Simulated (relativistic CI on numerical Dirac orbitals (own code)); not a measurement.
## Slater and spin-orbit integrals, Lv LXV

Computed by Dirac-Coulomb-Breit CI, orbitals from a KLI potential per configuration, model QED (radiative potential, 1s self-energy scaled to tabulated hydrogen-like ionisation energies up to Z = 110 and extrapolated), unscaled Slater integrals (own radial code, finite nucleus).

Slater integrals F^k, G^k are unscaled and averaged over j, outside the closed core [Ar] 3d10 4p6 4d10; ζ comes from projecting the Hamiltonian with its Breit term on Σ l·s of the shell.

- 4s²4f⁶: F^2(4f,4f) = 493470, F^4(4f,4f) = 324410, F^6(4f,4f) = 238170, ζ(4f) = 119570 cm⁻¹; <r>(4f) = 0.2167, <r^2>(4f) = 0.05318 (bohr units).
- 4s²4f⁵5s: F^2(4f,4f) = 495680, F^4(4f,4f) = 325940, F^6(4f,4f) = 239320, ζ(4f) = 120860, G^3(4f,5s) = 71601 cm⁻¹; <r>(4f) = 0.2159, <r^2>(4f) = 0.05276, <r>(5s) = 0.3688, <r^2>(5s) = 0.1524 (bohr units).
- 4s²4f⁴5s²: F^2(4f,4f) = 498000, F^4(4f,4f) = 327550, F^6(4f,4f) = 240540, ζ(4f) = 122150 cm⁻¹; <r>(4f) = 0.215, <r^2>(4f) = 0.05232 (bohr units).

Averages of the first 7 configurations, taken without configuration mixing, which lowers the lowest level and can move excited configurations by several eV; other configurations of the list can lie among them:

```tsv
Configuration	Parity	States	Average energy above the lowest level (eV)
4s²4f⁶	even	3003	196.1
4s²4f⁵5s	odd	4004	883.2
4s²4f⁴5s²	even	1001	1590.2
4s4f⁷	odd	6864	2539.6
4s²4f⁵6s	odd	4004	2197.4
4f⁸	even	3003	4888.8
4f⁶5s²	even	3003	6289.4
```

The calculation behind this took 1.2 s (wall time) on one thread (processor not recorded).
